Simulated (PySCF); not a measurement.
# Computed NMR parameters against published values

Bonds (- single, = double, # triple, : aromatic): C1-O2, O2-C3, C3:C4, C4:C5, C5:C6, C6-C7, C7=O8, C6:C9, C9:C10, C10:C3. C1 carries H11, H12, H13; C4 carries H14; C5 carries H15; C7 carries H16; C9 carries H17; C10 carries H18.

What is known from experiment: δ $^{17}$O O8 542.0; O2 68.0 ppm (measured; liquid, neat, 295 K; 17O NMR survey of organic solvents and oxofluorinated compounds, PMC5915748).

In vacuum, fast rotation and ring inversion assumed for equivalent nuclei, relativity neglected, single conformer. Structure optimised with GFN2-xTB; PBE0/pcSseg-1 with gauge-including orbitals; PySCF 2.14.0 with density-fitted response routines.

**Question.** What does the calculation give, and how does it compare?

**Answer.** 
Reference values: measured (liquid, neat, 295 K; 17O NMR survey of organic solvents and oxofluorinated compounds, PMC5915748).
| atoms | quantity | reference | computed | computed, scaled |
| --- | --- | --- | --- | --- |
| O8 | δ $^{17}$O vs D2O (external) | 542.0 | – | 545.6 |
| O2 | δ $^{17}$O vs D2O (external) | 68.0 | – | 69.5 |

Computed shifts are σ(ref) − σ with the named reference compound (TMS for H and C) calculated as an isolated molecule at the same level. The measured values may be among those fitted. Shieldings were converted by a linear fit to measured shifts: $^{17}$O: δ = 266.70 − 0.911σ (rms 10.7 ppm, 155 shifts, 12.2 ppm with the 3 outliers that the fit left out vs liquid water, solution or neat liquid). Occasional misses reach two or three times the rms, and more in compound classes unlike the fitted ones.

The PBE0/pcSseg-1 NMR shielding run behind this (18 atoms in its input) took 30 s (wall time) on one thread (processor not recorded).
